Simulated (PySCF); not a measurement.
Input for PySCF:
```python
from pyscf import gto, scf

mol = gto.Mole()
mol.atom = '''
    C     2.339900    0.291400   -0.078900
    C     0.853700    0.582300    0.052700
    O     0.206700   -0.589600    0.500700
    C    -1.181200   -0.458100    0.703200
    C    -1.998700   -0.475000   -0.587900
    H     2.740800   -0.026800    0.878800
    H     2.494900   -0.505000   -0.800500
    H     2.864000    1.183400   -0.410100
    H     0.683800    1.396600    0.777000
    H     0.449600    0.903500   -0.918500
    H    -1.392400    0.463200    1.268200
    H    -1.454800   -1.317800    1.321400
    H    -3.058100   -0.487500   -0.347600
    H    -1.755200   -1.363800   -1.163600
    H    -1.793000    0.403100   -1.195000
'''
mol.basis = '6-31g**'
mol.charge = 0
mol.spin = 2
mol.verbose = 4
mol.build()

mf = scf.UHF(mol)
mf.kernel()
```

Question: Predict the total energy from HF/6-31G** in PySCF.

Answer: -231.829438 Ha

Question: Predict the HOMO energy from HF/6-31G**.

Answer: -0.15 eV

Question: What is the computed <S^2> (HF/6-31G**)?

Answer: 2.015

Question: Estimate the number of basis functions that HF/6-31G** returns for this input.

Answer: 120

Question: What is the computed nuclear repulsion energy (HF/6-31G**)?

Answer: 191.8241 Eh

Question: Give the dipole moment at the level HF/6-31G**.

Answer: 0.84 D

These values belong to a triplet of diethyl ether (`mol.spin = 2`), an excited state: the molecule's ground state is a closed-shell singlet. The SCF solution isn't shown to be the lowest triplet either.
